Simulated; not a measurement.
Ra2+, 86 electrons, occupied as [Xe] 4f14 5d10 6s1 6p6 5f1 (not the ground configuration).

All-electron calculation, Dirac Kohn-Sham, RPBE, spin-unpolarised, spherical densities, finite nucleus; open shells are shared between the two j in proportion to 2j + 1; Fermi nuclear charge, rms radius 5.7211 fm. Program: a radial shooting solver on a logarithmic mesh with Libxc functionals.

Energy parts (eV):
total: -681301.69
kinetic: 815201.87
electron-nucleus: -1740415.04
Hartree: 255933.34
exchange-correlation: -12021.86

Orbitals (lengths in bohr, moments of r in powers of bohr; <r^-3> diverges for s and p1/2; r(max) is where P^2 peaks):
1s1/2: occ. 2; eigenvalue (eV) -103918.0; <1/r> 113.4; <r^2> 0.0002964; r(max) 0.008784; small-component weight 1.15e-01
2s1/2: occ. 2; eigenvalue (eV) -19091.59; <1/r> 28.42; <r^2> 0.004399; r(max) 0.05190; small-component weight 2.68e-02
2p1/2: occ. 2; eigenvalue (eV) -18395.49; <1/r> 28.39; <r^2> 0.003056; r(max) 0.03743; small-component weight 2.70e-02
2p3/2: occ. 4; eigenvalue (eV) -15320.68; <1/r> 21.65; <r^2> 0.004227; <r^-3> 30080; r(max) 0.04586; small-component weight 2.32e-02
3s1/2: occ. 2; eigenvalue (eV) -4745.526; <1/r> 10.38; <r^2> 0.02844; r(max) 0.1462; small-component weight 9.15e-03
3p1/2: occ. 2; eigenvalue (eV) -4426.648; <1/r> 10.30; <r^2> 0.02565; r(max) 0.1357; small-component weight 9.10e-03
3p3/2: occ. 4; eigenvalue (eV) -3726.733; <1/r> 8.524; <r^2> 0.03185; <r^-3> 7319; r(max) 0.1525; small-component weight 8.00e-03
3d3/2: occ. 4; eigenvalue (eV) -3208.889; <1/r> 8.426; <r^2> 0.02404; <r^-3> 1296; r(max) 0.1177; small-component weight 7.89e-03
3d5/2: occ. 6; eigenvalue (eV) -3063.719; <1/r> 8.052; <r^2> 0.02571; <r^-3> 1022; r(max) 0.1223; small-component weight 7.60e-03
4s1/2: occ. 2; eigenvalue (eV) -1174.678; <1/r> 4.438; <r^2> 0.1335; r(max) 0.3265; small-component weight 3.25e-03
4p1/2: occ. 2; eigenvalue (eV) -1032.476; <1/r> 4.330; <r^2> 0.1340; r(max) 0.3229; small-component weight 3.15e-03
4p3/2: occ. 4; eigenvalue (eV) -854.3224; <1/r> 3.720; <r^2> 0.1628; <r^-3> 1879; r(max) 0.3561; small-component weight 2.73e-03
4d3/2: occ. 4; eigenvalue (eV) -624.2318; <1/r> 3.533; <r^2> 0.1646; <r^-3> 308.2; r(max) 0.3450; small-component weight 2.52e-03
4d5/2: occ. 6; eigenvalue (eV) -591.1271; <1/r> 3.402; <r^2> 0.1741; <r^-3> 237.0; r(max) 0.3547; small-component weight 2.42e-03
4f5/2: occ. 6; eigenvalue (eV) -289.9752; <1/r> 3.112; <r^2> 0.1748; <r^-3> 56.30; r(max) 0.3060; small-component weight 2.07e-03
4f7/2: occ. 8; eigenvalue (eV) -281.7437; <1/r> 3.063; <r^2> 0.1798; <r^-3> 52.98; r(max) 0.3103; small-component weight 2.03e-03
5s1/2: occ. 2; eigenvalue (eV) -255.0373; <1/r> 1.926; <r^2> 0.6003; r(max) 0.6901; small-component weight 9.82e-04
5p1/2: occ. 2; eigenvalue (eV) -202.1107; <1/r> 1.812; <r^2> 0.6630; r(max) 0.7144; small-component weight 8.92e-04
5p3/2: occ. 4; eigenvalue (eV) -163.0726; <1/r> 1.589; <r^2> 0.8097; <r^-3> 409.1; r(max) 0.7869; small-component weight 7.52e-04
5d3/2: occ. 4; eigenvalue (eV) -86.0491; <1/r> 1.353; <r^2> 1.089; <r^-3> 52.72; r(max) 0.8676; small-component weight 5.67e-04
5d5/2: occ. 6; eigenvalue (eV) -80.4924; <1/r> 1.305; <r^2> 1.159; <r^-3> 39.93; r(max) 0.8926; small-component weight 5.37e-04
5f5/2: occ. 0.428571; eigenvalue (eV) -9.3430; <1/r> 0.6336; <r^2> 6.203; <r^-3> 2.297; r(max) 1.396; small-component weight 1.41e-04
5f7/2: occ. 0.571429; eigenvalue (eV) -9.0366; <1/r> 0.6121; <r^2> 6.670; <r^-3> 2.055; r(max) 1.439; small-component weight 1.32e-04
6s1/2: occ. 1; eigenvalue (eV) -48.1581; <1/r> 0.7890; <r^2> 3.105; r(max) 1.519; small-component weight 2.20e-04
6p1/2: occ. 2; eigenvalue (eV) -33.9787; <1/r> 0.6900; <r^2> 3.987; r(max) 1.683; small-component weight 1.70e-04
6p3/2: occ. 4; eigenvalue (eV) -28.1004; <1/r> 0.6054; <r^2> 5.007; <r^-3> 60.05; r(max) 1.881; small-component weight 1.36e-04

The highest occupied level is 5f7/2 at -9.037 eV. Summed over all electrons, <r^2> = 60.55 bohr^2, which gives a Langevin (diamagnetic) susceptibility term of -48 x 10^-6 cm^3/mol.

Time and hardware: the run behind this needed 0.21 s of wall time on one thread (processor not recorded).
